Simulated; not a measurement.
Several starts with the same atoms were relaxed. LaF2. Multiplicity 2 throughout.

Method: PBE/def2-TZVP with def2 ECPs, unrestricted as run.

|  | start | first stationary point | final structure | point group | ΔE (kcal/mol) |
|---|---|---|---|---|---|
| A | bent 90 | minimum | same bonds, bent, 109° | C2v | 0.0 |
| B | bent 120 | minimum | same bonds, bent, 109° | C2v | 0.0 |
| C | linear | saddle of order 2 (D∞h; linear; against the end: F–La 2.18 against 2.12 Å; sorted bond angles differing by up to 71°, perhaps another electronic state) | same bonds, bent, 109° | C2v | 0.0 |
| D | bent 150 | minimum | same bonds, bent, 109° | C2v | 0.0 |

A symmetric start tends to keep its symmetry and may stop on a saddle point; such points were followed down their imaginary modes. ΔE is the electronic energy of the final structure above the lowest one found. Bonds are judged by distance (1.2 times the sum of covalent radii, 1.32 for bridging hydrogen, 1.5 where pieces are held stiffly; atoms across a flat four-ring of two O, N, S or halogen bridges, and doubly bridged s-block atoms, are not joined). These are local relaxations, not a global search.
Spin–orbit coupling is left out, which matters for heavy atoms. The multiplicity was held at 2; other spin states were not compared, and one may lie lower.
